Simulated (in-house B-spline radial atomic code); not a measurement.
Orbital energies and mean radii along the 45-electron series, configuration [Kr] 4d9. The effective charge is n√(-2ε), a non-relativistic measure. Computed with a radial B-spline atomic code at the basis-set limit: non-relativistic Hartree-Fock, average of the configuration, point nuclei.

For ions that NIST doesn't list, the configuration is carried over from the isoelectronic series.

This level leaves out relativity, spin-orbit splitting included, which matters for heavy ions.

| ion | Z | energy of 4d (Eh) | mean radius of 4d (bohr) | energy of 4p (Eh) | mean radius of 4p (bohr) | energy of 2s (Eh) | mean radius of 2s (bohr) | effective charge of 4d |
| --- | --- | --- | --- | --- | --- | --- | --- | --- |
| Cn67+ | 112 | -182.07 | 0.24481 | -193.94 | 0.25742 | -1159.73 | 0.055985 | 76.329 |
| Fl69+ | 114 | -191.86 | 0.23916 | -204.02 | 0.25174 | -1208.07 | 0.054963 | 78.355 |
| Mc70+ | 115 | ? | ? | ? | ? | ? | ? | ? |
| Lv71+ | 116 | ? | ? | ? | ? | ? | ? | ? |
| Ts72+ | 117 | -207.02 | 0.23117 | -219.63 | 0.24369 | -1282.44 | 0.053498 | 81.393 |
| Og73+ | 118 | -212.2 | 0.22862 | -224.95 | 0.24111 | -1307.74 | 0.053027 | 82.405 |

Fill in the row of Mc70+.

energy of 4d (Eh): -196.85; mean radius of 4d (bohr): 0.23643; energy of 4p (Eh): -209.16; mean radius of 4p (bohr): 0.249; energy of 2s (Eh): -1232.61; mean radius of 2s (bohr): 0.054466; effective charge of 4d: 79.368.

Fill in the row of Lv71+.

energy of 4d (Eh): -201.91; mean radius of 4d (bohr): 0.23377; energy of 4p (Eh): -214.36; mean radius of 4p (bohr): 0.24631; energy of 2s (Eh): -1257.4; mean radius of 2s (bohr): 0.053977; effective charge of 4d: 80.381.

How does the screening of 4d change?

Z less the effective charge goes from 35.67 at Z = 112 to 35.60 at Z = 118.

Timing: 6 timed runs behind this took 0.04 to 0.07 s of wall time each (median 0.07 s), on one thread (processor not recorded).
